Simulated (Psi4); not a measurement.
NO$_{2}$, charge -1, singlet, geometry from GFN2-xTB (a state made from the parent by changing its charge) (a gas-phase anion, which may not be bound at this level); BLYP/6-31G** in Psi4 1.11.

Here is a job for Psi4.
```
memory 2 GB

molecule mol {
-1 1
  O     1.084269   -0.211408   -0.000159
  N     0.004207    0.460245    0.011522
  O    -1.087950   -0.191307   -0.009923
}

set basis 6-31g**
set reference rks
set scf_type dfdirj+cosx

energy('blyp')
print_variables()
```

Write the output that Psi4 gives for this input, abridged.


```
   => Loading Basis Set <=

    Name: 6-31G**
    Role: ORBITAL
    Keyword: BASIS

         ---------------------------------------------------------
                                   SCF
               by Justin Turney, Rob Parrish, Andy Simmonett
                          and Daniel G. A. Smith
                              RKS Reference
         ---------------------------------------------------------

  ==> Geometry <==

    Molecular point group: cs
    Full point group: Cs

    Geometry (in Angstrom), charge = -1, multiplicity = 1:

       Center              X                  Y                   Z               Mass
    ------------   -----------------  -----------------  -----------------  -----------------
         O           -0.211421076333    -1.084280370364     0.000000000000    15.994914619570
         N            0.460314107756    -0.004206315278     0.000000000000    14.003074004430
         O           -0.191570291205     1.087962874806     0.000000000000    15.994914619570

  Running in cs symmetry.

  Rotational constants: A =      3.95139  B =      0.44667  C =      0.40131 [cm^-1]
  Rotational constants: A = 118459.55009  B =  13390.97168  C =  12030.96096 [MHz]
  Nuclear repulsion =   62.187351579323625

  Charge       = -1
  Multiplicity = 1
  Electrons    = 24
  Nalpha       = 12
  Nbeta        = 12

  ==> Algorithm <==

  SCF Algorithm Type is DFDIRJ+COSX.
  DIIS enabled.
  MOM disabled.
  Fractional occupation disabled.
  Guess Type is SAD.
  Energy threshold   = 1.00e-06
  Density threshold  = 1.00e-06
  Integral threshold = 1.00e-12

  ==> Primary Basis <==

  Basis Set: 6-31G**
    Blend: 6-31G**
    Number of shells: 18
    Number of basis functions: 45
    Number of Cartesian functions: 45
    Spherical Harmonics?: false
    Max angular momentum: 2

  ==> DFT Potential <==

   => LibXC <=

    Version 7.1.2
    S. Lehtola, C. Steigemann, M. J. T. Oliveira, and M. A. L. Marques,  SoftwareX 7, 1–5 (2018) (10.1016/j.softx.2017.11.002)

   => Composite Functional: BLYP <=

    BLYP GGA Exchange-Correlation Functional

    P.J. Stephens et. al., J. Phys. Chem., 98, 11623-11627, 1994
    B. Miehlich et. al., Chem. Phys. Lett., 157(3), 200-206 1989

    Deriv               =              1
    GGA                 =           TRUE
    Meta                =          FALSE

    Exchange Hybrid     =          FALSE
    MP2 Hybrid          =          FALSE

   => Exchange Functionals <=

    1.0000     XC_GGA_X_B88

[...]
   @RKS iter   6:  -205.10223761938005   -6.40507e-06   1.21438e-05 DIIS
   @RKS iter   7:  -205.10223767974801   -6.03680e-08   3.72759e-06 DIIS
   @RKS iter   8:  -205.10223766214366    1.76043e-08   6.92375e-06 DIIS
   @RKS iter   9:  -205.10223768663317   -2.44895e-08   1.37258e-07 DIIS
  Energy and wave function converged with early screening.
  Continuing SCF iterations with tighter screening.

   @RKS iter  10:  -205.10223768664150   -8.32756e-12   1.46516e-08 DIIS
  Energy and wave function converged.

  ==> Post-Iterations <==

   Electrons on quadrature grid:
      Ntotal   =   23.9999991793 ; deviation = -8.207e-07

    Orbital Energies [Eh]
    ---------------------

    Doubly Occupied:

[...]
    Virtual:

[...]
    Final Occupation by Irrep:
             Ap   App
    DOCC [    10,    2 ]
    NA   [    10,    2 ]
    NB   [    10,    2 ]

  @RKS Final Energy:  -205.10223768664150

   => Energetics <=

    Nuclear Repulsion Energy =             62.1873515793236251
    One-Electron Energy =                -412.1085067597859961
    Two-Electron Energy =                 169.0717849102329637
    DFT Exchange-Correlation Energy =     -24.2528674164120730
    Empirical Dispersion Energy =           0.0000000000000000
    VV10 Nonlocal Energy =                  0.0000000000000000
    Total Energy =                       -205.1022376866415016

Computation Completed

Properties will be evaluated at   0.000000,   0.000000,   0.000000 [a0]

Properties computed using the SCF density matrix

 Multipole Moments:

 ------------------------------------------------------------------------------------
     Multipole            Electronic (a.u.)      Nuclear  (a.u.)        Total (a.u.)
 ------------------------------------------------------------------------------------

 L = 1.  Multiply by 2.5417464519 to convert [e a0] to [Debye]
 Dipole X            :          0.0505930           -0.0032734            0.0473196
 Dipole Y            :         -0.0004613            0.0000299           -0.0004314
 Dipole Z            :          0.0000000            0.0000000            0.0000000
 Magnitude           :                                                    0.0473216

 ------------------------------------------------------------------------------------

  Variable Map:
  ----------------------------------------------------------------------------
[...]
  Array Variable Map:
  ----------------------------------------------------------------------------
[...]
[...]
```
